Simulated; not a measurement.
Reactions of BClGaH$_{5}$O$_{2}$Si, SMILES `B[O][Ga]([Cl])[O][SiH3]`.

Calculated with an electronic-structure code (gas phase, PBE0-D4/def2-TZVP geometries, no zero-point term in ΔE). CCSD(T)/CBS is the MP2 limit (def2-TZVPP, def2-QZVPP) plus CCSD(T) − MP2 in def2-TZVPP, frozen cores. This one scheme is used for every species. Functionals use def2-TZVPP. For Ga outer-core shells are correlated without core-valence functions, which leaves a few kJ/mol of doubt a bond. Scalar relativity is left out up to krypton. Each species was taken in one conformer, which may not be the lowest.

```
                                                                              reaction  ωB97X-V (kJ/mol)  PBE-D4 (kJ/mol)  CCSD(T)/CBS(def2) (kJ/mol)
`B[O][Ga]([Cl])[O][SiH3]` + `C[SiH](N)Cl` → `BN[SiH](C)Cl` + `[OH][Ga]([Cl])[O][SiH3]`                 0               -6                          -3
    `B[O][Ga]([Cl])[O][SiH3]` + `CO[SiH2]N` → `BN[SiH2]OC` + `[OH][Ga]([Cl])[O][SiH3]`                 1               -5                          -1
`B[O][Ga]([Cl])[O][SiH3]` + `FC([SiH3])S` → `BSC(F)[SiH3]` + `[OH][Ga]([Cl])[O][SiH3]`                40               28                          37
     `B[O][Ga]([Cl])[O][SiH3]` + `O[SiH2]F` → `B[SiH](O)F` + `[OH][Ga]([Cl])[O][SiH3]`               163              155                         165
  `B[O][Ga]([Cl])[O][SiH3]` + `B1N[SiH2]1` → `BN1B[SiH2]1` + `[OH][Ga]([Cl])[O][SiH3]`                45               43                          43
      `B[O][Ga]([Cl])[O][SiH3]` + `B[SiH2]O` → `BO[SiH2]B` + `[OH][Ga]([Cl])[O][SiH3]`                -9               -9                          -9
```

Largest T1 diagnostic: 0.014, for `B1N[SiH2]1`.

Wall-clock times of runs on species here (6 to 13 atoms): PBE-D4/def2-TZVPP single point (14 runs), 1.5 to 4.3 s each on 2 to 4 threads, plus one NVIDIA H100 GPU for one of the runs; PBE0-D4/def2-TZVP vibrational analysis (10 runs), 38 s to 2.7 min each on 2 to 4 threads, plus one NVIDIA H100 GPU for 2 of the runs. They ran on various AMD EPYC and Arm Neoverse processors (where recorded). Some hosts and some GPUs were shared, so the times are rough. The program was a development build.
